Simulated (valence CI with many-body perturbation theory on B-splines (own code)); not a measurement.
## Forbidden lines of Cn IX

Calculated by relativistic CI+MBPT: four valence electrons over a frozen Dirac-Fock core [Rn] 5f14, radial functions for each j: 9 s, 9 p, 10 d, 8 f, 5 g, 3 h, 1 i, with the one-electron correlation potential Σ1 (screened to all orders), the two-electron term Σ2, the three-electron term Σ3, Breit, model QED; selected single and double excitations, second order for the rest, scaled by the run's own slope (own B-spline code, finite nucleus).

No measured levels were compared; by estimate terms of the open shell hold to 2 to 4 % of their energy, and close levels can change places; different configurations can be misplaced against each other by 1,000 to 8,000 cm⁻¹. Core correlation moves these levels by up to 15000 cm⁻¹, and in measured spectra 5 to 20 % of such shifts remained as error; rates that hang on mixing are uncertain with them. The start configuration was taken from a lighter ion of the sequence.

Lines 51 to 100 of 119 in falling wavelength, among levels below 27.621 eV, chosen from the decays that carry over 1 % of a level's rate. Wavelengths and rates use the calculated energies, so an error of 2000 cm⁻¹ moves a line at 2587 Å by 5.2 % and its rate by three times that or more. Electric multipoles are in the length gauge, E1 and E2 with the static RPA response of the core. S is in atomic units (e²a₀⁴ for E2 and M2, e²a₀⁶ for E3), for M1 in squared Bohr magnetons. Weak lines are less certain than strong ones. Lines between different terms over intervals too small for the method are left out, as are lines whose strength nearly cancels.

Levels are named by their leading jj configuration (3d3/2^4 stands for four electrons in 3d with j = 3/2), which in mixed levels can hold well under half, so a name can repeat and another be missing. Letters in brackets count levels of one name in rising energy.

| λ vac (Å) | Upper | Lower | Type | A (s⁻¹) | S (a.u.) |
| --- | --- | --- | --- | --- | --- |
| 2587 | (6d3/2 6d5/2^3) J=4 [a] | (6d3/2^2 6d5/2^2) J=3 [a] | M1 | 4.43e+02 | 2.56e+00 |
| 2584 | (6d3/2^2 6d5/2^2) J=4 [b] | (6d3/2^3 6d5/2) J=3 | M1 | 1.46e+02 | 8.39e-01 |
| 2583 | (6d3/2 6d5/2^3) J=5 | (6d3/2^2 6d5/2^2) J=5 | M1 | 2.78e+02 | 1.95e+00 |
| 2540 | (6d3/2^2 6d5/2^2) J=2 [a] | (6d3/2^3 6d5/2) J=1 | M1 | 1.05e+03 | 3.18e+00 |
| 2529 | (6d3/2 6d5/2^3) J=0 | (6d3/2^2 6d5/2^2) J=1 | M1 | 6.46e+02 | 3.87e-01 |
| 2519 | (6d3/2 6d5/2^3) J=3 [b] | (6d3/2^2 6d5/2^2) J=4 [b] | M1 | 1.61e+02 | 6.67e-01 |
| 2504 | (6d3/2 6d5/2^3) J=4 [a] | (6d3/2^2 6d5/2^2) J=4 [a] | M1 | 1.13e+03 | 5.93e+00 |
| 2481 | (6d3/2^3 6d5/2) J=2 | (6d3/2^4) J=0 | E2 | 2.84e+00 | 1.19e+00 |
| 2475 | (6d3/2 6d5/2^3) J=1 [b] | (6d3/2^2 6d5/2^2) J=2 [c] | M1 | 4.04e+02 | 6.81e-01 |
| 2467 | (6d3/2 6d5/2^3) J=3 [b] | (6d3/2^2 6d5/2^2) J=3 [b] | M1 | 4.52e+02 | 1.76e+00 |
| 2462 | (6d3/2 6d5/2^3) J=6 | (6d3/2^2 6d5/2^2) J=5 | M1 | 5.01e+02 | 3.60e+00 |
| 2455 | (6d3/2 6d5/2^3) J=3 [b] | (6d3/2^2 6d5/2^2) J=2 [b] | M1 | 2.33e+02 | 8.94e-01 |
| 2453 | (6d3/2 6d5/2^3) J=3 [a] | (6d3/2^2 6d5/2^2) J=2 [a] | M1 | 1.16e+03 | 4.42e+00 |
| 2438 | (6d3/2^2 6d5/2^2) J=3 [b] | (6d3/2^3 6d5/2) J=4 | M1 | 4.29e+02 | 1.61e+00 |
| 2411 | (6d3/2 6d5/2^3) J=3 [c] | (6d3/2^2 6d5/2^2) J=2 [c] | M1 | 3.25e+02 | 1.18e+00 |
| 2389 | (6d3/2^2 6d5/2^2) J=4 [b] | (6d3/2^3 6d5/2) J=4 | M1 | 6.69e+00 | 3.04e-02 |
| 2388 | (6d3/2^2 6d5/2^2) J=2 [b] | (6d3/2^3 6d5/2) J=2 | M1 | 1.16e+02 | 2.94e-01 |
| 2377 | (6d3/2^2 6d5/2^2) J=3 [b] | (6d3/2^3 6d5/2) J=2 | M1 | 2.40e+01 | 8.38e-02 |
| 2279 | (6d3/2 6d5/2^3) J=2 [a] | (6d3/2^2 6d5/2^2) J=1 | M1 | 2.74e+02 | 6.02e-01 |
| 2235 | (6d3/2 6d5/2^3) J=1 [a] | (6d3/2^2 6d5/2^2) J=2 [a] | M1 | 8.68e+02 | 1.08e+00 |
| 2223 | (6d3/2 6d5/2^3) J=5 | (6d3/2^2 6d5/2^2) J=4 [a] | M1 | 1.56e+02 | 7.00e-01 |
| 2163 | (6d3/2 6d5/2^3) J=1 [a] | (6d3/2^2 6d5/2^2) J=0 [a] | M1 | 9.15e+02 | 1.03e+00 |
| 2027 | (6d3/2^2 6d5/2^2) J=2 [c] | (6d3/2^3 6d5/2) J=3 | M1 | 9.34e+02 | 1.44e+00 |
| 2015 | (6d3/2 6d5/2^3) J=2 [a] | (6d3/2^2 6d5/2^2) J=3 [a] | M1 | 4.90e+02 | 7.43e-01 |
| 1925 | (6d3/2^3 7s) J=1 | (6d3/2^2 6d5/2^2) J=2 [a] | M1 | 1.10e+02 | 8.71e-02 |
| 1920 | (6d3/2 6d5/2^3) J=1 [b] | (6d3/2^2 6d5/2^2) J=2 [b] | M1 | 3.37e+01 | 2.65e-02 |
| 1918 | (6d3/2 6d5/2^3) J=3 [c] | (6d3/2^2 6d5/2^2) J=4 [b] | M1 | 2.71e+01 | 4.98e-02 |
| 1918 | (6d3/2 6d5/2^3) J=3 [c] | (6d3/2^2 6d5/2^2) J=4 [b] | E2 | 1.55e+01 | 2.52e+00 |
| 1915 | (6d3/2 6d5/2^3) J=3 [b] | (6d3/2^2 6d5/2^2) J=3 [a] | M1 | 1.26e+02 | 2.29e-01 |
| 1904 | (6d3/2 6d5/2^3) J=2 [a] | (6d3/2^2 6d5/2^2) J=2 [a] | M1 | 2.83e+01 | 3.61e-02 |
| 1871 | (6d3/2^3 7s) J=1 | (6d3/2^2 6d5/2^2) J=0 [a] | M1 | 4.93e+01 | 3.59e-02 |
| 1869 | (6d3/2^2 6d5/2^2) J=4 [c] | (6d3/2^3 6d5/2) J=3 | M1 | 3.25e+02 | 7.08e-01 |
| 1869 | (6d3/2 6d5/2^3) J=3 [b] | (6d3/2^2 6d5/2^2) J=4 [a] | M1 | 1.79e+02 | 3.03e-01 |
| 1867 | (6d3/2^2 6d5/2^2) J=2 [c] | (6d3/2^3 6d5/2) J=2 | M1 | 3.15e+02 | 3.80e-01 |
| 1861 | (6d3/2^2 6d5/2^2) J=2 [b] | (6d3/2^3 6d5/2) J=1 | M1 | 7.94e+01 | 9.48e-02 |
| 1815 | (6d3/2 6d5/2^3) J=3 [b] | (6d3/2^2 6d5/2^2) J=2 [a] | M1 | 3.40e+01 | 5.28e-02 |
| 1765 | (6d3/2^2 6d5/2^2) J=4 [c] | (6d3/2^3 6d5/2) J=4 | E2 | 6.73e+00 | 9.27e-01 |
| 1730 | (6d3/2 6d5/2^3) J=1 [b] | (6d3/2^2 6d5/2^2) J=1 | M1 | 1.86e+02 | 1.07e-01 |
| 1703 | (6d3/2^2 6d5/2^2) J=0 [b] | (6d3/2^2 6d5/2^2) J=1 | M1 | 6.40e+02 | 1.17e-01 |
| 1589 | (6d3/2^2 6d5/2^2) J=2 [d] | (6d3/2^3 6d5/2) J=3 | E2 | 9.01e+00 | 4.08e-01 |
| 1589 | (6d3/2^2 6d5/2^2) J=2 [d] | (6d3/2^3 6d5/2) J=3 | M1 | 8.46e+00 | 6.29e-03 |
| 1547 | (6d3/2 6d5/2^3) J=3 [c] | (6d3/2^2 6d5/2^2) J=3 [a] | M1 | 1.32e+02 | 1.27e-01 |
| 1513 | (6d3/2^2 6d5/2^2) J=2 [d] | (6d3/2^3 6d5/2) J=4 | E2 | 2.49e+01 | 8.82e-01 |
| 1505 | (6d3/2 6d5/2^3) J=1 [b] | (6d3/2^2 6d5/2^2) J=2 [a] | M1 | 4.29e+02 | 1.63e-01 |
| 1490 | (6d3/2^2 6d5/2^2) J=2 [d] | (6d3/2^3 6d5/2) J=2 | M1 | 5.10e+01 | 3.13e-02 |
| 1472 | (6d3/2 6d5/2^3) J=1 [b] | (6d3/2^2 6d5/2^2) J=0 [a] | M1 | 1.52e+02 | 5.40e-02 |
| 1465 | (6d3/2 6d5/2^3) J=3 [a] | (6d3/2^3 6d5/2) J=2 | M1 | 7.22e+01 | 5.89e-02 |
| 1384 | (6d3/2 6d5/2^3) J=1 [a] | (6d3/2^3 6d5/2) J=2 | M1 | 6.68e+01 | 1.97e-02 |
| 1329 | (6d3/2^3 7s) J=1 | (6d3/2^3 6d5/2) J=3 | E2 | 1.88e+02 | 2.08e+00 |
| 1321 | (6d3/2 6d5/2^3) J=0 | (6d3/2^3 6d5/2) J=2 | E2 | 9.70e+01 | 3.49e-01 |

Timing: the run behind this needed 5.7 min on one thread of Intel Xeon at 2.3 GHz. The host was shared with other jobs.
